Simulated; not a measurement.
`N[SiH](F)Cl` + `C[SiH](S)Cl` → `C[Si@@H](Cl)S[Si@@H](F)Cl` + NH₃  (ligand exchange at the Si–N bond)

Calculated with an electronic-structure code (gas phase, PBE0-D4/def2-TZVP geometries, no zero-point term in ΔE). CBS: MP2 limit from def2 TZ/QZ plus the TZ coupled-cluster correction, frozen cores. This one scheme is used for every species. DFT in def2-TZVPP. B3LYP here is the variant with VWN-RPA as its local correlation; programs differ in this. Each species was taken in one conformer, which may not be the lowest.

(1) Is it downhill or uphill in electronic energy at CCSD(T)/CBS, and by how much? (Estimate.)

(2) What do these levels give: PBE-D4, B3LYP-D4, ωB97M-V, B2PLYP, r2SCAN, B3LYP, HF/def2-TZVPP, SCS-MP2/def2-TZVPP, CCSD/def2-TZVPP, CCSD(T)/def2-TZVPP, HF/def2-QZVPP, CCSD/CBS(def2)? (Best estimate.)

Largest T1 diagnostic among the species: 0.011.

Answers

(1) The program gave: Nearly level: ΔE = +1.5 kJ/mol.

(2) Computed: PBE-D4 -7.6, B3LYP-D4 1.0, ωB97M-V 3.7, B2PLYP 10.5, r2SCAN 2.9, B3LYP 15.8, HF/def2-TZVPP 26.0, SCS-MP2/def2-TZVPP 6.3, CCSD/def2-TZVPP 10.1, CCSD(T)/def2-TZVPP 5.2, HF/def2-QZVPP 27.0, CCSD/CBS(def2) 6.3 kJ/mol.

The D4 term adds −14.9 kJ/mol with B3LYP and −8.6 kJ/mol with PBE0; it sums over pairs of atoms, weighted by their polarisabilities, and B3LYP, whose exchange is more repulsive, gets the larger term. From PBE to PBE0 (25 % exact exchange), in def2-TZVPP and without D4, ΔE moves by +3.0 kJ/mol. In def2-TZVPP, CCSD(T) changes the Hartree–Fock value by −20.8 kJ/mol (the triples alone add −4.8 kJ/mol) and MP2 changes it by −25.6 kJ/mol.

Wall times of runs on species here (4 to 12 atoms): PBE-D4/def2-TZVPP single point (4 runs), 1.1 to 4.1 s each on 2 threads, plus one NVIDIA H100 GPU for one of the runs; PBE0-D4/def2-TZVP vibrational analysis (3 runs), 7.5 s to 2.3 min each on 2 threads. The processor was AMD EPYC 7R13 (where recorded). Some hosts and some GPUs were shared with other jobs. The program was a development build.
